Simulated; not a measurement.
Task: All-electron atom: Cf V in [Rn] 5f8. All-electron calculation, scalar-relativistic Kohn-Sham, revPBE, spin-polarised, spherical densities, finite nucleus; open shells are filled with parallel spins first (spin-orbit coupling, left out, can overturn this in heavy ions); Fermi nuclear charge, rms radius 5.84 fm (estimated from 0.836 A^(1/3) + 0.57 fm). Program: a radial shooting solver on a logarithmic mesh with Libxc functionals. Some entries of the table are withheld. Estimate them.

orbital,occ.,eigenvalue (Ry),r(max) (bohr)
1s down,1,-9961.687,0.007211
1s up,1,-9961.686,0.007211
2s up,1,-1912.115,0.04370
2s down,1,-1912.113,0.04370
2p up,3,-1551.905,0.03806
2p down,3,-1551.904,0.03806
3s up,1,-495.0528,0.1242
3s down,1,-494.9900,0.1242
3p up,3,-396.4963,0.1286
3p down,3,-396.4295,0.1286
3d up,5,-319.0257,0.1055
3d down,5,-318.9733,0.1055
4s up,1,-133.2181,0.2757
4s down,1,-133.1791,0.2757
4p up,3,-101.0930,0.2978
4p down,3,-101.0612,0.2978
4d up,5,-71.59800,0.3003
4d down,5,-71.56215,0.3003
4f up,7,-41.40483,0.2576
4f down,7,-41.34574,0.2577
5s up,1,-33.07902,0.5639
5s down,1,-32.88789,0.5631
5p up,3,-22.86604,0.6299
5p down,3,-22.61995,0.6286
5d up,5,-12.87355,0.7035
5d down,5,-12.58472,0.7014
6s up,1,-7.44427,1.173
6s down,1,-7.19257,1.178
6p up,3,(1),(2)
6p down,3,(3),(4)
5f up,7,(5),0.8571
5f down,1,(6),0.8555

Result: 
(1) 6p up eigenvalue (Ry): -4.88398
(2) 6p up r(max) (bohr): 1.398
(3) 6p down eigenvalue (Ry): -4.70549
(4) 6p down r(max) (bohr): 1.412
(5) 5f up eigenvalue (Ry): -3.71108
(6) 5f down eigenvalue (Ry): -3.42692

Time and hardware: the calculation behind this needed 0.42 s of wall time on one thread (processor not recorded).
